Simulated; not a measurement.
Reactions of C2H7ClOSi (`OCC[SiH2]Cl`).

Isolated molecules relaxed with PBE0-D4/def2-TZVP; ΔE leaves out vibrations. CBS: MP2 limit from def2 TZ/QZ plus the TZ coupled-cluster correction, frozen cores. This one scheme is used for every species. For Ge outer-core shells are correlated without core-valence functions, which leaves a few kJ/mol of doubt a bond. Scalar relativity is left out up to krypton. Each species was taken in one conformer, which may not be the lowest.

**Question.** Order these by ΔE at CCSD(T)/CBS, lowest first. (Best estimate.)
A. `OCC[SiH2]Cl` + `C=C[SiH](N)Cl` → `C=C[SiH](Cl)N[SiH2]Cl` + `CCO`
B. `OCC[SiH2]Cl` + NH₃ → `NC[SiH2]Cl` + CH₃OH
C. `OCC[SiH2]Cl` + `[SiH3]CS` → `OCSC[SiH3]` + `C[SiH2]Cl`
D. `OCC[SiH2]Cl` + `CC[NH][GeH3]` → `CC[N]([GeH3])[SiH2]Cl` + `CCO`
E. `OCC[SiH2]Cl` + `C=CN[SiH3]` → `C=CN([SiH3])[SiH2]Cl` + `CCO`
F. `OCC[SiH2]Cl` + NH₃ → `NCCO` + `[SiH3]Cl`
G. `OCC[SiH2]Cl` + `FC1([SiH2]S)BC1` → `FC1([SiH2]Cl)BC1` + `OCC[SiH2]S`
H. `OCC[SiH2]Cl` + H₂S → `OCS` + `C[SiH2]Cl`

**Answer.** D (-80.0 kJ/mol), A (-67.5 kJ/mol), E (-57.0 kJ/mol), C (-14.9 kJ/mol), G (-4.2 kJ/mol), H (+10.0 kJ/mol), B (+60.3 kJ/mol), F (+73.7 kJ/mol).

Largest T1 diagnostic: 0.013, for `FC1([SiH2]S)BC1`.

Wall-clock times of runs on species here: PBE0-D4/def2-TZVP vibrational analysis (16 runs), 2.9 s to 4.9 min each. They ran on 2 to 4 threads of various AMD EPYC, Arm Neoverse and Intel Xeon processors (where recorded), plus one NVIDIA H100 GPU for 3 of the runs. Some shared hosts and GPUs; development build.
